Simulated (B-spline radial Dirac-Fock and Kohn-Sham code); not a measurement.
These are calculated numbers from an atomic code on a B-spline grid; the model is Dirac-Fock ΔSCF + Breit + QED. Correlation energy is missing from these numbers.

**Question.** Identify the element and charge state from the binding energies below (tabulated ground configuration; the least bound level is included).

```csv
level,binding energy (eV)
K,126142.6
M2,6863.9
M3,5817.8
N2,2513.7
N5,1892.3
N6,1523.7
N7,1509.5
```

**Answer.** Am³⁵⁺: Z = 95 with 60 electrons, [Kr] 4d10 4f14. The hydrogen-like estimate √(E/Ry) = 96.3 for the K level lies 1.3 above Z (screening lowers it, relativity raises it); the outermost level, at 1509.5 eV, points to the charge.

**Question.** An atom or ion in its tabulated ground configuration has these computed binding energies (the last is its least bound level). Which is it?

| level | binding energy (eV) |
| --- | --- |
| K | 12539.8 |
| L1 | 2194.9 |
| L2 | 2021.6 |
| M1 | 738.0 |
| M2,3 | 675.9 |

**Answer.** As¹⁷⁺: Z = 33 with 16 electrons, [Ne] 3s2 3p4. The hydrogen-like estimate √(E/Ry) = 30.4 for the K level lies 2.6 below Z; the outermost level, at 675.9 eV, points to the charge.

**Question.** An atom or ion in its tabulated ground configuration has these computed binding energies (the last is its least bound level). Which is it?

| level | binding energy (eV) |
| --- | --- |
| L3 | 11926.1 |
| M2 | 3161.6 |
| M5 | 2213.8 |
| N1 | 775.0 |
| N4 | 363.0 |
| O2 | 81.97 |
| P1 | 7.66 |

**Answer.** Au: Z = 79 with 79 electrons, [Xe] 4f14 5d10 6s1.
